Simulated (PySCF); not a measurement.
Ligands exchanged one at a time, In F-N(CH3)2. Isolated molecules, 0 K electronic values unless said otherwise. One relaxed conformer stands for each flexible species; it need not be the lowest. Strings in code marks are SMILES.

The LUMO from two functionals at the same geometries (CAM-B3LYP-D3(BJ)/def2-SVP), both in PySCF: PBE-D3(BJ)/def2-TZVP and TPSSh-D3(BJ)/def2-TZVP. 

| species | PBE-D3(BJ)/def2-TZVP (eV) |
|---|---|
| 0 of 3 F replaced by N(CH3)2 (`[F][In]([F])[F]`) | -4.44 |
| 1 of 3 F replaced by N(CH3)2 (`C[N](C)[In]([F])[F]` (C–N–In–F torsion 180°)) | -3.18 |
| 2 of 3 F replaced by N(CH3)2 | -2.18 |
| 3 of 3 F replaced by N(CH3)2 (`C[N](C)[In]([N](C)C)[N](C)C`) | -1.56 |

### Question
What does TPSSh-D3(BJ)/def2-TZVP give for each?

### Answer

- 0 of 3 F replaced by N(CH3)2 (`[F][In]([F])[F]`): -3.87
- 1 of 3 F replaced by N(CH3)2 (`C[N](C)[In]([F])[F]` (C–N–In–F torsion 180°)): -2.63
- 2 of 3 F replaced by N(CH3)2: -1.63
- 3 of 3 F replaced by N(CH3)2 (`C[N](C)[In]([N](C)C)[N](C)C`): -1.01
Over these rows, drawn at random from the members with no instability flagged (it was tested for open shells, ions and some series alone), PBE minus TPSSh-D3(BJ): mean -0.56 eV, from -0.57 eV to -0.55 eV.
